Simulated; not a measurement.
Results of a calculation; reference values are marked as such.
Question: Successive ionisation energies (eV) of one element, from differences of total energies of ions in their ground configurations, starting at charge 22: 572.10, 644.44, 674.78, 856.40, 909.55, 963.76, 1019.0, 1075.2, 1132.5, 1190.6, 1264.5, 1325.5, 1387.6, 1450.6, 1514.5, 1579.3, 1645.0, 1959.6, 2021.1, 2083.0, 2145.2, 2207.6. Code: a radial shooting solver on a logarithmic mesh with Libxc functionals. Model: non-relativistic Kohn-Sham, PBE, spin-polarised, spherical densities, point nucleus; open shells are filled with parallel spins first (spin-orbit coupling, left out, can overturn this in heavy ions); relativity is left out, which matters for an element this heavy. Which element is it?

Answer: Astatine (Z = 85). The first species listed is At22+ in [Kr] 4d10 4f14 5s2 5p1, the last At43+ in [Kr] 4d6.

Cost: 23 timed runs behind this needed 0.19 to 0.29 s of wall time each (median 0.22 s), on one thread (processor not recorded).
